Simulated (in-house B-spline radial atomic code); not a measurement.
Radial electron density of Cm VII (Cm6+), [Rn] 5f4. Level of theory: Dirac-Kohn-Sham RPBE, spherical fractional occupations, Fermi nucleus of rms radius 5.81532 fm; calculated with a B-spline radial code for spherical atoms.

Columns: r (bohr), 4πr²n(r) (electrons per bohr), bar.

```
0.000259    4.528 #
0.000321    6.209 #
0.000399    8.477 ##
0.000495    11.46 ###
0.000615     15.4 ####
0.000764    20.53 #####
0.000949    27.12 ######
 0.00118    35.53 ########
 0.00146    45.74 ###########
 0.00182    58.56 ##############
 0.00226    73.38 #################
  0.0028    89.89 #####################
 0.00348    107.7 #########################
 0.00432    124.9 #############################
 0.00536    139.7 #################################
 0.00666    149.6 ###################################
 0.00827    152.8 ####################################
  0.0103    148.7 ###################################
  0.0128    140.3 #################################
  0.0158    133.7 ###############################
  0.0197      136 ################################
  0.0244    150.8 ###################################
  0.0303    172.9 #########################################
  0.0377    187.3 ############################################
  0.0468    181.2 ###########################################
  0.0581    161.3 ######################################
  0.0721    152.8 ####################################
  0.0895    169.3 ########################################
   0.111    184.3 ###########################################
   0.138    162.8 ######################################
   0.171    124.7 #############################
   0.213    119.3 ############################
   0.264    135.1 ################################
   0.328      118 ############################
   0.408     73.9 #################
   0.506    49.34 ############
   0.629    44.03 ##########
   0.781    34.96 ########
   0.969    22.99 #####
     1.2    15.52 ####
    1.49    10.09 ##
    1.86    4.715 #
     2.3    1.427 
    2.86   0.2417 
    3.55  0.02033 
    4.41  0.00071 
    5.48 7.645e-06
```

On this grid the curve has 4 maxima, near 0.00827, 0.0377, 0.111, 0.264 bohr.

The 6p3/2 radial function P(r) = rR(r), positive near the nucleus, with its small component Q(r) (sign convention: Q ≈ (P' + κP/r)/2c):

| r (bohr) | P | Q |
| --- | --- | --- |
| 0.000764 | 0.0009995 | -0.0001815 |
| 0.00118 | 0.00221 | -0.0004021 |
| 0.00182 | 0.004822 | -0.0008794 |
| 0.0028 | 0.01029 | -0.001885 |
| 0.00432 | 0.0215 | -0.003965 |
| 0.00666 | 0.04297 | -0.008024 |
| 0.0103 | 0.08064 | -0.0154 |
| 0.0158 | 0.1341 | -0.02673 |
| 0.0244 | 0.1852 | -0.04053 |
| 0.0377 | 0.1701 | -0.04802 |
| 0.0581 | 0.008954 | -0.03433 |
| 0.0895 | -0.2266 | 0.002848 |
| 0.138 | -0.1694 | 0.02813 |
| 0.213 | 0.2732 | 0.005605 |
| 0.328 | 0.211 | -0.01909 |
| 0.506 | -0.4718 | -0.0004076 |
| 0.781 | -0.16 | 0.01219 |
| 1.2 | 0.8331 | -0.0006305 |
| 1.86 | 0.7896 | -0.005711 |
| 2.86 | 0.2088 | -0.001751 |
| 4.41 | 0.01202 | -0.0001053 |

Cost: the run behind this took 2.3 s of wall time on one thread (processor not recorded).
